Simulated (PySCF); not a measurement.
Telling isomers of C5H4FN apart by NMR

- σ from GIAO-PBE0/pcSseg-1
- GFN2-xTB geometry
- run in PySCF 2.14.0 with density-fitted response routines
- one averaged value for each set of equivalent atoms, in vacuum, relativity neglected, one computed conformer

δ = σ(ref) − σ, references computed at the same level: TMS for ¹H (σ = 31.72 ppm) and ¹³C (σ = 186.93 ppm). Splittings of carbon signals by F and P are missing where no couplings were computed. Where no couplings were computed, multiplicities follow the n + 1 count of equivalent neighbours, and m marks all less simple cases (inequivalent or close neighbours, rings, F or P nearby). Shifts are as computed. Against solution values, carbons near 30 ppm lie about +3 ppm off and those near 130 ppm about +5 ppm. Of 246 compounds with measured shifts, 49 miss one by over three times the rms of a fit or turn the order of signals round; such compounds aren't used in these exercises.

(1) Tabulate the signals of `Fc1cccnc1`, `Fc1ccccn1` and their relative energies.

(2) What is the quickest way to tell Fc1cccnc1 from Fc1ccccn1?

Results:

(1) 
| SMILES | carbon types | δC | δH | E rel. (kcal/mol) |
| --- | --- | --- | --- | --- |
| Fc1cccnc1 | 1×C 4×CH | 169.3, 151.1, 144.5, 129.3, 128.7 | 8.90 (m, 1H), 8.79 (d, 1H), 7.64 (m, 1H), 7.45 (m, 1H) | 7.0 |
| Fc1ccccn1 | 1×C 4×CH | 174.2, 155.1, 146.3, 125.3, 114.5 | 8.65 (m, 1H), 8.03 (m, 1H), 7.25 (m, 1H), 7.04 (m, 1H) | 0.0 |

Energies are electronic energies at PBE0/pcSseg-1 on these geometries, without zero-point or thermal terms, each for the one conformer computed, which needn't be the lowest.

(2) Both give the same number of carbon signals, with the same numbers of each carbon type, so the positions decide. The first has an aromatic carbon bearing fluorine (C) at 169.3 ppm, the second an aromatic CH at 114.5 ppm. Their most deshielded carbons lie at 169.3 and 174.2 ppm.

Of two timed runs behind this (PBE0/pcSseg-1 NMR shielding; inputs of 11 atoms), the shorter took 16 s of wall time and the longer 24 s, on one thread of Intel Xeon at 2.3 GHz (where recorded). Some hosts were shared with other jobs.
